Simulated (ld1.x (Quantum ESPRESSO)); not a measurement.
**gold (Au): excitation energies, all-electron against PAW**

ld1.x (Quantum ESPRESSO) 7.5 input, shortened:

```
&input
   title='Au', zed=79., rel=2, dft='PBE', iswitch=3,
   config='[Xe] 4f14 5d10 6s1 6p0', rel_dist='average'
 /
 &inputp
   pseudotype=3, lpaw=.true., tm=.true., lloc=-2, rcloc=1.35,
   nlcc=.false.,
   which_augfun='BESSEL', rmatch_augfun=1.15
 /
6
5S  1  0   2.00   0.00  1.55  1.90  0.0
6S  2  0   1.00   0.00  1.55  1.90  0.0
5P  2  1   6.00   0.00  1.40  1.70  0.0
6P  3  1   0.00   0.00  1.40  1.70  0.0
5D  3  2  10.00   0.00  1.30  1.45  0.0
5D  3  2   0.00   0.35  1.30  1.45  0.0
 &test
   configts(1)='5s2 5p6 5d10 6s1 6p0'
 /
```

Open shells are filled in proportion to 2j + 1 (rel_dist='average').

Energies are relative to the spin-unpolarised reference configuration 5s2 5p6 5d10 6s1 6p0; without spin polarisation the order of configurations can differ from experiment. Not all tests gave a result: test run stopped at test 4 of 7 (negative rho).

```tsv
valence configuration	charge	ΔE all-electron (eV)	error AE − PS (meV)
5s2 5p6 5d10 6s0 6p0	+1	9.427	+1.7
5s2 5p6 5d9 6s0 6p0	+2	30.655	+1.1
5s2 5p6 5d8 6s0 6p0	+3	64.533	-4.5
```

Levels in the configuration 5s2 5p6 5d10 6s0 6p0:

| level | all-electron (eV) | pseudo (eV) |
| --- | --- | --- |
| 5s j=1/2 | -116.604 | -116.577 |
| 5p j=1/2 | -80.342 | -80.325 |
| 5p j=3/2 | -63.903 | -63.893 |
| 5d j=3/2 | -16.298 | -16.297 |
| 5d j=5/2 | -14.731 | -14.731 |

The ghost test of this file was not conclusive.

Timing: the run behind this needed 3 s (wall time) on one thread (processor not recorded).
